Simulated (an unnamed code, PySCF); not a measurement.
Al(Cl)(Br)(vinyl) (C2H3AlBrCl), SMILES C=[CH][Al]([Cl])[Br].

The structure is a stationary point at PBE-D3(BJ)/def2-SVP. The structure was generated by enumeration; whether it is a known compound was not checked. The values are those of a single conformer.

Vertical ionisation energy (IE) and electron affinity (EA) in eV. Rows of orbital energies are one-electron estimates. Where ΔSCF, EOM or ADC give a negative EA the extra electron is unbound and the value depends on the basis.

```tsv
level	IE	EA
−ε(HOMO), −ε(LUMO), ωB97X/def2-TZVP (PySCF)	10.78	-0.25
−ε(HOMO), −ε(LUMO), PBE/def2-TZVP (PySCF)	[?]	[?]
ΔSCF, PBE0/def2-SVPD (unnamed code), final states of multiplicity 2 and 2	10.42	0.26
ΔSCF, PBE/def2-SVPD (unnamed code), final states of multiplicity 2 and 2	10.03	0.32
```

Task: Some entries are withheld; supply them. (Estimate from the structure and the level; the computed values follow.)

Result: 
- −ε(HOMO), −ε(LUMO), PBE/def2-TZVP (PySCF), IE: 7.30
- −ε(HOMO), −ε(LUMO), PBE/def2-TZVP (PySCF), EA: 2.61

Task: What vertical singlet–triplet gap does ΔSCF give with PBE0/def2-SVPD (unnamed code) and with PBE/def2-SVPD (unnamed code)? (Estimate from the structure and the level; the computed values follow.)

Result: 3.80 and 3.95 eV (triplet above singlet where positive).
